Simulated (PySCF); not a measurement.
A PySCF script (with the pyscf-properties extension) for the NMR shieldings of `C1[CH]([Ga@@H-]2[O]C=CC=[O+]2)C1`, C6H9GaO2, on a GFN2-xTB geometry:

```python
import basis_set_exchange as bse
import numpy as np
from pyscf import gto, dft
from pyscf.prop import nmr

atoms = """
C     2.547882    0.344017   -0.387745
C     2.282653   -0.104814    0.900314
O     1.321084   -0.842604    1.250914
Ga   -0.186837   -1.519341    0.168491
C    -1.862624   -0.466689    0.551356
C    -1.719033    1.021013    0.767228
C    -2.345399    0.519136   -0.486917
O     0.695153   -0.722838   -1.405866
C     1.734454   -0.005604   -1.455978
H     3.407476    0.968062   -0.562221
H     2.972645    0.202101    1.700231
H     0.059719   -3.046514    0.098922
H    -2.656197   -0.933756    1.129033
H    -2.348605    1.502108    1.502609
H    -0.728495    1.459404    0.694001
H    -3.411086    0.647642   -0.616772
H    -1.780744    0.613921   -1.407213
H     2.009195    0.371074   -2.452045
"""
names = dict.fromkeys(["C", "O", "Ga", "H"], "pcSseg-1")
basis = {el: gto.basis.parse(bse.get_basis(n, elements=[el], fmt="nwchem")) for el, n in names.items()}
mol = gto.M(atom=atoms, basis=basis, charge=0, verbose=0)
mf = dft.RKS(mol, xc="PBE0")
mf.grids.level = 2
mf.grids.alignment = dft.numint.BLKSIZE   # the property module wants whole blocks of grid points
mf.conv_tol = 1e-9
mf.kernel()

calc = nmr.RKS(mf)   # GIAO
C = mf.mo_coeff
Co = C[:, mf.mo_occ > 0]
resp = mf.gen_response(singlet=True, hermi=2)
def vind(x):   # induced exchange potential for any number of trial vectors
    d = np.einsum("pi,xij,qj->xpq", C, 2 * x.reshape(-1, C.shape[1], Co.shape[1]), Co, optimize=True)
    return np.einsum("xpq,pi,qj->xij", resp(d - d.transpose(0, 2, 1)), C, Co, optimize=True).ravel()
mo1, _ = nmr.rhf.solve_mo1(calc, with_cphf=vind)
sigma = calc.kernel(mo1)
for i, s in enumerate(sigma):   # ppm
    print("%2d %-2s %9.2f" % (i, mol.atom_pure_symbol(i), np.trace(s) / 3))
```

**Question.** What does it print?

**Answer.** 
```
 0 C      79.31
 1 C      -4.64
 2 O      -0.91
 3 Ga   1512.55
 4 C     186.12
 5 C     184.34
 6 C     184.88
 7 O      18.44
 8 C      -4.36
 9 H      26.27
10 H      23.14
11 H      26.47
12 H      31.83
13 H      31.13
14 H      31.48
15 H      31.10
16 H      31.23
17 H      23.29
```

These numbers come from an equivalent density-fitted implementation of the same equations, which agrees with the script to about 0.01 ppm for H and up to a few tenths of a ppm for heavy atoms, so last digits may differ.

Relativistic effects, spin–orbit coupling among them, are left out; they matter for Ga and for the light atoms bonded to it.

Size and cost of the density-fitted run: 222 basis functions, 47 s wall time on 1 thread of an Arm Neoverse V2, shared host; peak memory 0.98 GiB.
